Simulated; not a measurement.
Q: Charge is removed step by step from the 6d down level of neutral flerovium, starting from [Rn] 5f14 6d(up 5, down 5) 7s2 7p2. Method: scalar-relativistic Kohn-Sham, PBE, spin-polarised, spherical densities, finite nucleus; open shells are filled with parallel spins first (spin-orbit coupling, left out, can overturn this in heavy ions); Fermi nuclear charge, rms radius 6.1 fm (estimated from 0.836 A^(1/3) + 0.57 fm); computed with a radial shooting solver on a logarithmic mesh with Libxc functionals. At the starting occupation the eigenvalue is -16.929 eV. Estimate the energy to remove one whole electron from this level, the eigenvalue at the end, and how far E(n) bends from a straight line.

A: Delta-SCF 22.007 eV; final eigenvalue -27.373 eV; the deviation from the straight line is -1.308 eV at 0.5 electron removed, the largest on the grid computed. Slater's transition state (half an electron removed) gives 21.947 eV. Integrating minus the eigenvalue over the occupation (Janak's theorem) gives 22.014 eV. In this scalar-relativistic scheme the density is built from large components alone, so the theorem holds only approximately. The mean slope of the eigenvalue, de/dn, is 10.4 eV per electron.

Time and hardware: 9 timed runs behind this took 0.41 to 0.42 s of wall time each (median 0.41 s), on one thread (processor not recorded).
